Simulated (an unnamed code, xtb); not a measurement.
One start relaxed at several levels (xtb for GFN2-xTB, else the unnamed code in def2-TZVP; the unnamed code runs restricted): GeF3(OH), start shape: trigonal monopyramidal, O at the apex.

```xyz
6

Ge    -0.2158    -0.3332    -0.5631
O      0.3450     0.8555     0.6881
H      0.5181     0.4774     1.5645
F     -0.3069     0.9373    -1.7293
F     -1.5904    -0.7108     0.4117
F      1.2500    -1.2261    -0.3717
```
Charge 0, spin multiplicity 1.

Bonds are judged by distance (1.2 times the sum of covalent radii, 1.32 for bridging hydrogen, 1.5 where pieces are held stiffly; atoms across a flat four-ring of two O, N, S or halogen bridges, and doubly bridged s-block atoms, are not joined).

```csv
level,first stationary point,lowering from it (kcal/mol),final structure,point group,F–Ge bonds (Å),Ge–O bonds (Å),O–H bonds (Å),lowest mode (cm⁻¹),"rough cost (core-s, shared machine)"
GFN2-xTB,minimum,0.0,"same bonds, tetrahedral",Cs,1.672 to 1.692,1.676,0.959,100,-
PBE,minimum,0.0,"same bonds, tetrahedral",Cs,1.719 to 1.729,1.755,0.974,69,200
B3LYP (VWN5),minimum,0.0,"same bonds, tetrahedral",Cs,(withheld),(withheld),(withheld),81,300
```

Problem. Estimate the withheld B3LYP (VWN5) entries.

Solution. 
- B3LYP (VWN5), F–Ge bonds (Å): 1.705 to 1.714
- B3LYP (VWN5), Ge–O bonds (Å): 1.739
- B3LYP (VWN5), O–H bonds (Å): 0.965
